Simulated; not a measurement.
Reaction (formal exchange of groups at the Se–C bond): `O=C(O)[SeH]` + `[NH]1[AlH][SiH2]1` → `[SeH][SiH]1[NH][AlH]1` + `O=CO`

Calculated with an electronic-structure code (gas phase, PBE0-D4/def2-TZVP geometries, no zero-point term in ΔE). CCSD(T)/CBS adds triple-zeta CCSD(T) − MP2 to the extrapolated MP2 energy (def2 sets, frozen cores). This one scheme is used for every species. Functionals use def2-TZVPP. For Se outer-core shells are correlated without core-valence functions, which leaves a few kJ/mol of doubt a bond. Scalar relativity is left out up to krypton. Each species was taken in one conformer, which may not be the lowest.

Is it downhill or uphill in electronic energy at CCSD(T)/CBS, and by how much? (Best estimate.)

Computed: Downhill: ΔE = -1.09 eV.

What do these levels give: B2PLYP, r2SCANh, CAM-B3LYP, LC-ωPBE, MP2/def2-SVP, MP2/def2-QZVPP? (Estimate.)

The program gave: B2PLYP -1.02, r2SCANh -1.01, CAM-B3LYP -0.98, LC-ωPBE -1.04, MP2/def2-SVP -1.04, MP2/def2-QZVPP -1.10 eV.

What do rigid-rotor, harmonic-oscillator terms from PBE0-D4/def2-TZVP frequencies (298.15 K, 1 bar) make of the CCSD(T)/CBS value? (An estimate is asked.)

The calculation gave: ΔZPE = +0.07 eV, ΔH = -1.00 eV, ΔS = 11 J/(mol·K), ΔG = -1.04 eV.

Largest T1 diagnostic among the species: 0.016.

At CCSD(T), def2-SVP lies +0.09 eV from the extrapolated value and def2-TZVPP +0.05 eV. From PBE to PBE0 (25 % exact exchange), in def2-TZVPP and without D4, ΔE moves by −0.06 eV. In def2-TZVPP, CCSD(T) changes the Hartree–Fock value by +0.07 eV (the triples alone add +0.02 eV) and MP2 changes it by +0.04 eV.

Wall times of runs on species here (5 to 8 atoms): CCSD(T)/def2-SVP single point (4 runs), 0.95 to 4.6 s each on 2 to 4 threads; PBE0-D4/def2-TZVPP single point (4 runs), 1.6 to 2.8 s each on 2 to 4 threads; CCSD(T)/def2-TZVPP single point (4 runs), 11 to 60 s each on 2 to 4 threads; CCSD(T)/def2-QZVPP single point, 8 min on 2 threads. They ran on various AMD EPYC, Arm Neoverse and Intel Xeon processors. The hosts were shared with other jobs. The program was a development build.
